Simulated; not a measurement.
Two structures of CH9ClSi2, singlet, reached by relaxing down either side of one saddle point (PBE0-D4/def2-TZVP). Energies are electronic, without zero-point energy. Computed with an electronic-structure code (basis: def2-TZVPP and def2-QZVPP); correlated methods freeze the cores. Extrapolation: Hartree–Fock as exp(−7.88 √X), correlation as X^−2.97. First:

```xyz
13
angstrom
Si -0.9781 1.3923 0.4938
C -0.8608 0.9929 -1.3289
H -0.7352 0.1769 1.3200
H -2.3364 1.9005 0.8305
H 0.0177 2.4255 0.8826
Si 1.4101 -2.0329 0.6112
Cl 2.4759 -0.3182 0.2193
H 0.9745 -2.0072 2.0248
H 0.2428 -2.0767 -0.2984
H 2.3003 -3.1902 0.3624
H -1.5805 0.2188 -1.6042
H -1.0705 1.8799 -1.9309
H 0.1402 0.6382 -1.5822
```

Second:

Si1  (-0.105, 1.910, 1.688)
C2  (-0.255, -0.583, -1.761)
H3  (-0.174, 0.987, 2.842)
H4  (-1.177, 1.612, 0.711)
H5  (-0.198, 3.317, 2.141)
Si6  (0.219, -1.721, -0.355)
Cl7  (1.712, 1.663, 0.756)
H8  (-0.224, -1.162, 0.953)
H9  (-0.431, -3.051, -0.518)
H10  (1.690, -1.924, -0.300)
H11  (-1.335, -0.422, -1.783)
H12  (0.235, 0.387, -1.653)
H13  (0.044, -1.011, -2.720)
(Å)

Task: Which bonds change from the first to the second?

Result: CH₆Si ([CH3][SiH3]) + SiH₃Cl ([SiH3][Cl]) → CH₆Si ([CH3][SiH3]) + SiH₃Cl ([SiH3][Cl]); bonds formed: Si1–Cl7, C2–Si6; bonds broken: Si1–C2, Si6–Cl7.

Task: Give the saddle point's structure and its height above each. (Judge from chemistry; the value comes from the calculation.)

Result: Computed: 63.17 kcal/mol above the first and 63.16 kcal/mol above the second (CCSD(T) at an estimated basis limit (MP2 extrapolated from triple and quadruple zeta, plus CCSD(T) − MP2 in triple zeta)).
```csv
atom,x (Å),y (Å),z (Å)
Si1,-0.4450,1.1978,0.7770
C2,-0.3679,0.1263,-0.9827
H3,-0.3679,0.5711,2.1092
H4,-1.9209,1.3156,0.5305
H5,0.0352,2.5857,0.6190
Si6,0.5498,-1.3889,0.0721
Cl7,1.9816,0.5908,0.6286
H8,0.4423,-1.5357,1.5350
H9,-0.5369,-2.2828,-0.4502
H10,1.7601,-1.8995,-0.6033
H11,-1.3608,-0.1669,-1.3080
H12,-0.1678,1.1791,-1.2630
H13,0.3983,-0.2927,-1.6641
```

T1 diagnostic: at most 0.011.

Ligand swaps between two centres remove the fluorinated layer in thermal atomic layer etching, and scramble precursors in the gas phase.

Labels in which every atom is bracketed show which atoms are joined, not bond orders.

For scale, one of the runs: CCSD(T)/def2-TZVPP, 283 basis functions, launched by `dft run in.yaml --threads 8 --pin off --events-out ev --progress --plain --max-ram 19148MiB`. Hardware: 8 CPU threads of an Arm Neoverse V2, shared host. Wall time 78 s; peak host memory 7.6 GiB.
